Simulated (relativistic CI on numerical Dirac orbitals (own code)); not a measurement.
## Line list: Forbidden lines, Mc83+

Calculated at this level of theory: Dirac-Coulomb-Breit CI, separate exchange-only KLI orbitals for each configuration, model QED, unscaled Slater integrals (own radial code, finite nucleus).

Configurations in the expansion (outside the closed core [Ar] 3d10): 4s2 4p2, 4s2 4p 4d, 4s 4p3, 4s2 4d2, 4s2 4p 4f, 4p4, 4s 4p2 4d, 4s2 4f2, 4s 4p2 4f, 4s2 4d 4f, 4p2 4d2, 4s 4p 4d2, 4p2 4f2, 4p3 4d, 4s 4p 4d 4f, 4p3 4f, 4s2 4d 5s, 4s2 4p 5s, 4s 4p 4f2, 4s2 4f 5s, 4s2 4p 5p, 4p2 4d 4f, 4s 4p 4d 5s, 4p3 5s, 4s2 4p 5d, 4s 4p2 5s, 4s 4p 4f 5s, 4s2 4p 5f, 4s2 4p 5g, 4s2 5s2, 4s 4p2 5p, 4p2 4d 5s, 4s2 4p 6s, 4p2 4f 5s, 4s 4p2 5d, 4s2 4p 6p. Levels of other configurations are missing.

| λ vac (Å) | Lower | Upper | Type | A (s⁻¹) | E lower (eV) | E upper (eV) |
| --- | --- | --- | --- | --- | --- | --- |
| 6.2414 | 4s2 4p 4f 3F_2 [15] | 4s2 4f2 3P_0 [308] | E2 | 8.67e+10 | 1968.05 | 3954.54 |
| 6.2999 | 4s2 4p2 3P_0 [1] | 4s2 4p 4f 3F_2 [15] | E2 | 5.27e+10 | 0.00 | 1968.05 |
| 7.4223 | 4s 4p2 4d 3D_2 [11] | 4p2 4d2 3P_0 [131] | E2 | 5.24e+10 | 1650.22 | 3320.64 |
| 7.4679 | 4s 4p2 4d 3D_1 [10] | 4p2 4d2 3F_2 [121] | E2 | 1.58e+10 | 1642.07 | 3302.31 |
| 7.5047 | 4s 4p2 4d 3D_2 [11] | 4p2 4d2 3F_2 [121] | E2 | 3.43e+10 | 1650.22 | 3302.31 |
| 7.5132 | 4s2 4p2 3P_0 [1] | 4s 4p2 4d 3D_2 [11] | E2 | 1.72e+10 | 0.00 | 1650.22 |
| 7.5522 | 4s 4p2 4f 3F°_2 [18] | 4p2 4d 4f 3H°_4 [251] | E2 | 1.50e+10 | 2176.25 | 3817.95 |
| 7.5630 | 4s2 4p2 1D_2 [3] | 4s 4p2 4d 3G_4 [42] | E2 | 1.47e+10 | 1121.87 | 2761.22 |
| 7.6161 | 4s2 4p 4d 3F°_3 [9] | 4s 4p 4d2 3H°_5 [104] | E2 | 1.02e+10 | 1637.62 | 3265.54 |
| 7.6205 | 4s2 4p 4f 3G_3 [14] | 4s 4p 4d 4f 3I_5 [187] | E2 | 1.43e+10 | 1954.53 | 3581.50 |
| 10.821 | 4s2 4p2 3P_1 [2] | 4s2 4p2 1S_0 [23] | M1 | 1.11e+10 | 1114.92 | 2260.68 |
| 10.887 | 4s2 4p2 1D_2 [3] | 4s2 4p2 1S_0 [23] | E2 | 6.39e+09 | 1121.87 | 2260.68 |
| 10.982 | 4s2 4p2 3P_1 [2] | 4s2 4p2 3P_2 [21] | E2 | 1.93e+09 | 1114.92 | 2243.89 |
| 10.982 | 4s2 4p2 3P_1 [2] | 4s2 4p2 3P_2 [21] | M1 | 5.33e+09 | 1114.92 | 2243.89 |
| 11.050 | 4s2 4p2 1D_2 [3] | 4s2 4p2 3P_2 [21] | E2 | 4.33e+09 | 1121.87 | 2243.89 |
| 11.050 | 4s2 4p2 1D_2 [3] | 4s2 4p2 3P_2 [21] | M1 | 5.31e+09 | 1121.87 | 2243.89 |
| 11.052 | 4s2 4p2 3P_0 [1] | 4s2 4p2 1D_2 [3] | E2 | 2.40e+09 | 0.00 | 1121.87 |
| 11.120 | 4s2 4p2 3P_0 [1] | 4s2 4p2 3P_1 [2] | M1 | 6.99e+09 | 0.00 | 1114.92 |
| 11.202 | 4s2 4p 4d 3P°_2 [8] | 4s2 4p 4d 3F°_4 [39] | E2 | 1.76e+09 | 1634.98 | 2741.81 |
| 11.229 | 4s2 4p 4d 3F°_3 [9] | 4s2 4p 4d 3F°_4 [39] | E2 | 9.54e+08 | 1637.62 | 2741.81 |
| 11.229 | 4s2 4p 4d 3F°_3 [9] | 4s2 4p 4d 3F°_4 [39] | M1 | 5.29e+09 | 1637.62 | 2741.81 |
| 11.293 | 4s 4p2 4d 3D_3 [12] | 4s 4p2 4d 3G_5 [57] | E2 | 2.18e+09 | 1850.97 | 2948.82 |

Terms are leading LS components. Brackets give the number of a level in order of energy, since labels repeat. The list gives strong lines, with weight on those to low levels, among the lowest 400 of 1701 levels, so that lines to higher ones, which can be the strongest, are missing. Levels whose partners in the same complex of configurations lie outside the list can be far off, and so can their lines. Rates are taken at the computed energies, electric ones in the length gauge.

At this charge energies of transitions that change n are usually good to better than 1 %, and those within a shell (Δn = 0) to a few per cent.

LS names give the leading component of a level, which can be under half, so a name can repeat, a term be missing and a line seem to break the LS rules.

The run behind this took 2.4 s of wall time on one thread (processor not recorded).
